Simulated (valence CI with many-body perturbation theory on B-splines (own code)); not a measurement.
## Ds70+: key properties

Method: relativistic CI+MBPT: four valence electrons over a frozen Dirac-Fock core [Kr], a basis of 7 s, 7 p, 8 d, 6 f, 4 g, 1 h functions for each j, with the one-electron correlation potential Σ1 (screened to all orders), the two-electron term Σ2, the three-electron term Σ3, Breit, model QED; selected single and double excitations, second order for the rest, scaled by the run's own slope (own B-spline code, finite nucleus).

The last digits are not significant, and no measured levels were compared; by estimate large intervals hold to a few tenths of a per cent, small ones and those within an open d or f shell to about a per cent. Excitations out of the core, of the other parity, are not computed and may begin above about 246 eV (a cautious bound); beyond it only levels of the ground parity were kept, without lifetimes.

Levels are named by their leading jj configuration (3d3/2^4 stands for four electrons in 3d with j = 3/2), which in mixed levels can hold well under half, so a name can repeat and another be missing.

Rates and lifetimes use the calculated energies. Strong lines usually hold to 10 to 20 %, long lifetimes can be off by a factor of two.

Problem. What is the ground level?

Solution. (4d3/2^4) J=0, composition 62 % 4d4 3P + 21 % 4d4 5D + 17 % 4d4 1S.

Problem. What is the ionisation energy?

Solution. 5303.2 eV; NIST lists 5300 ± 60 eV (theoretical).

Problem. How well does LS coupling describe the low levels?

Solution. Among the lowest 20 levels the leading LS term, summed over configurations, holds 50 % on average. For single configurations the figures are 50 % in LS and 100 % in jj coupling. Terms mix most in the J = 2 level at 149.84 eV, where the leading one holds 22 %.

Time and hardware: the calculation behind this needed 40 s of wall time on one thread of Intel Xeon at 2.3 GHz. The host was shared with other jobs, which can slow a run.
